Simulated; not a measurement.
Isolated molecules relaxed with PBE0-D4/def2-TZVP; ΔE leaves out vibrations. CCSD(T)/CBS adds triple-zeta CCSD(T) − MP2 to the extrapolated MP2 energy (def2 sets, frozen cores). This one scheme is used for every species. DFT in def2-TZVPP. B3LYP here is the variant with VWN-RPA as its local correlation; programs differ in this. One conformer a species, not always the lowest.

Consider the ligand exchange at a B–C bond: `BC[SiH2]CF` + `N=CF` → `BN=CF` + `C[SiH2]CF`.

`BC[SiH2]CF`:

```xyz
13

B     0.154   -2.296   -0.142
C    -0.602   -0.966   -0.214
Si    0.652    0.410    0.106
C    -0.256    2.074    0.105
F    -1.280    2.065    1.048
H     0.326   -2.844    0.910
H     0.647   -2.774   -1.124
H    -1.344   -0.814    0.577
H    -1.030   -0.730   -1.193
H     1.324    0.223    1.418
H     1.684    0.473   -0.964
H    -0.700    2.283   -0.875
H     0.425    2.897    0.347
```

`N=CF`:

Z-matrix (Å, degrees):
```
C
N 1 1.242
F 1 1.328 2 120.0
H 1 1.092 2 129.8 3 -180.0
H 2 1.016 1 110.6 3 -180.0
```

`BN=CF`:

```xyz
7

B    -0.370   -0.337    1.237
N    -0.028   -0.028   -0.046
C     0.299    0.269   -1.187
F     1.252    1.172   -1.450
H    -1.241    0.288    1.767
H     0.204   -1.230    1.787
H    -0.116   -0.135   -2.108
```

`C[SiH2]CF`:

Cartesian coordinates in Å:
```
C 1.474 0.467 0.331
Si 0.016 -0.696 0.309
C -1.477 0.124 -0.524
F -1.141 0.532 -1.815
H 2.353 -0.013 0.768
H 1.252 1.364 0.915
H 1.725 0.776 -0.686
H 0.348 -1.946 -0.426
H -0.413 -1.058 1.691
H -1.808 1.008 0.032
H -2.328 -0.560 -0.595
```

CCSD(T)/CBS gives -0.94 eV.

Q: Another level gave -0.98 eV. Which?
A. ωB97M-V/def2-TZVPP
B. B3LYP/def2-TZVPP
C. CCSD(T)/def2-TZVPP
D. BLYP/def2-TZVPP

A: A. ωB97M-V -0.98, CCSD(T)/def2-TZVPP -0.93, BLYP -1.18, B3LYP -1.13 eV.

Largest T1 diagnostic among the species: 0.015.

Leaving LDA and LC-ωPBE aside and taking each functional with its dispersion term where it has one, the values, not all of them listed here, spread over 0.18 eV, from BLYP-D4 to PBE-QIDH. LDA lies −0.08 eV from PBE without D4. At CCSD(T), def2-SVP lies −0.14 eV from the extrapolated value and def2-TZVPP +0.00 eV.

CCSD(T)/CBS has its own doubt, a few kJ/mol and more with outer-core shells, so smaller differences from it don't rank the levels.

Wall-clock times of runs on species here (5 to 13 atoms): BLYP-D4/def2-TZVPP single point (4 runs), 0.65 to 2.8 s each; PBE0-D4/def2-TZVPP single point (4 runs), 0.75 to 3.8 s each; CCSD(T)/def2-SVP single point (4 runs), 0.4 to 6.5 s each; wB97M-V/def2-TZVPP single point (4 runs), 2.8 to 18 s each; PBE0-D4/def2-TZVP relaxation (4 runs), 7 to 43 s each; CCSD(T)/def2-TZVPP single point (4 runs), 5.5 s to 8.8 min each. They ran on 2 to 4 threads of Arm Neoverse V1 or Arm Neoverse V2. The hosts were shared with other jobs. The program was a development build.
